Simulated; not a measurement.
CH5FGeO2, SMILES `C[O][GeH]([OH])[F]`, relaxed with RKS PBE0-D4/def2-TZVP in the Gaussian-basis code of the program from a PBE-D4/def2-SVP geometry. The force threshold is 0.005 eV/Å; the program also tests the step.

The species carries charge 0 and has multiplicity 1.

Start:

```xyz
10

C     1.380   -0.343   -0.734
O     0.654   -0.562    0.467
Ge   -1.090   -0.191    0.501
O    -1.390    1.560    0.394
F    -1.557   -0.756    2.087
H     1.392    0.728   -1.039
H     2.429   -0.662   -0.561
H     0.985   -0.939   -1.591
H    -1.922   -0.872   -0.602
H    -0.880    2.036    1.078
```

```json
{"step": "1", "energy (eV)": "-64437.9361", "largest force (eV/Å)": "0.774", "largest move (Å)": "0.000"}
{"step": "2", "energy (eV)": "-64437.9844", "largest force (eV/Å)": "0.355", "largest move (Å)": "0.030"}
{"step": "3", "energy (eV)": "-64437.9925", "largest force (eV/Å)": "0.054", "largest move (Å)": "0.016"}
{"step": "4", "energy (eV)": "-64437.9931", "largest force (eV/Å)": "0.032", "largest move (Å)": "0.009"}
{"step": "5", "energy (eV)": "-64437.9935", "largest force (eV/Å)": "0.018", "largest move (Å)": "0.020"}
{"step": "6 (rejected)", "energy (eV)": "-64437.9934", "largest force (eV/Å)": "0.043", "largest move (Å)": "0.012"}
{"step": "7", "energy (eV)": "-64437.9936", "largest force (eV/Å)": "0.005", "largest move (Å)": "0.006"}
{"step": "8", "energy (eV)": "-64437.9936", "largest force (eV/Å)": "0.009", "largest move (Å)": "0.009"}
{"step": "9", "energy (eV)": "-64437.9936", "largest force (eV/Å)": "0.007", "largest move (Å)": "0.008"}
{"step": "10", "energy (eV)": "-64437.9936", "largest force (eV/Å)": "0.002", "largest move (Å)": "0.004"}
```

End:

```xyz
10

C     1.374   -0.337   -0.734
O     0.632   -0.595    0.441
Ge   -1.077   -0.199    0.492
O    -1.346    1.532    0.372
F    -1.528   -0.719    2.072
H     1.390    0.730   -0.983
H     2.399   -0.667   -0.556
H     0.983   -0.891   -1.597
H    -1.930   -0.886   -0.568
H    -0.899    2.032    1.060
```

It took 41 s on 4 threads of a server CPU on a shared host, with 0.57 GiB of host memory at the peak.
